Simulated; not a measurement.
Task: Neutral radon, [Rn]. Method: non-relativistic Kohn-Sham, exchange-only B88, spin-polarised, spherical densities, point nucleus; computed with a radial shooting solver on a logarithmic mesh with Libxc functionals. Every spin shell is full or empty, so the densities are truly spherical. Functionals are evaluated on that one density, not self-consistently. Rank these orbital-free kinetic functionals by their error against the exact value of the orbitals, and give that value: Thomas-Fermi, von Weizsacker, TF + vW, TF + vW/9, LC94, APBEK, revAPBEK, Perdew 92, Thakkar, Pearson, LKT, PG1, DePristo-Kress, Ernzerhof.

Result: Exact: 21866.8 hartree. From best to worst, with 100 (|E| - |E exact|)/|E exact| (equal figures are ties): LC94 +0.04, APBEK +0.06, DePristo-Kress -0.19, revAPBEK +0.19, Ernzerhof -0.46, Perdew 92 -0.65, TF + vW/9 -0.66, Thakkar -0.79, Pearson -0.80, Thomas-Fermi -4.49, PG1 +12.07, LKT +15.49, TF + vW +30.05, von Weizsacker -65.46.

Time and hardware: the calculation behind this took 0.35 s of wall time on one thread (processor not recorded).
